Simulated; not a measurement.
Values are calculated unless marked as measured or tabulated.
Species: Sb4+. Configuration: [Kr] 4d10 5s1. Level of theory: scalar-relativistic Kohn-Sham, BLYP, spin-polarised, spherical densities, point nucleus; open shells are filled with parallel spins first (spin-orbit coupling, left out, can overturn this in heavy ions) (a radial shooting solver on a logarithmic mesh with Libxc functionals).

Normalised radial functions P(r) = r R(r), r in bohr:

r	4s up	4d down
0.002603	0.1297	0.0000
0.003946	0.1769	0.0001
0.005981	0.2311	0.0004
0.009067	0.2813	0.0012
0.01374	0.3021	0.0036
0.02083	0.2493	0.0109
0.03158	0.0736	0.0313
0.04788	-0.2222	0.0827
0.07258	-0.4767	0.1938
0.11	-0.3509	0.3783
0.1681	0.3039	0.5604
0.2548	0.7496	0.4891
0.3863	0.0410	-0.0497
0.5856	-1.1306	-0.7977
0.8877	-1.1633	-1.0806
1.346	-0.4321	-0.7294
2.04	-0.0568	-0.2613
3.092	-0.0018	-0.0410
4.687	0.0000	-0.0018

4s up: eigenvalue -191.44 eV, 3 radial nodes at r = 0.0355, 0.142, 0.392 bohr, <r> = 0.790 bohr, 90 % of the charge inside 1.14 bohr. 4d down: eigenvalue -75.507 eV, 1 radial node at r = 0.376 bohr, <r> = 1.01 bohr, 90 % of the charge inside 1.55 bohr.

Timing: the run behind this took 0.28 s of wall time on one thread (processor not recorded).
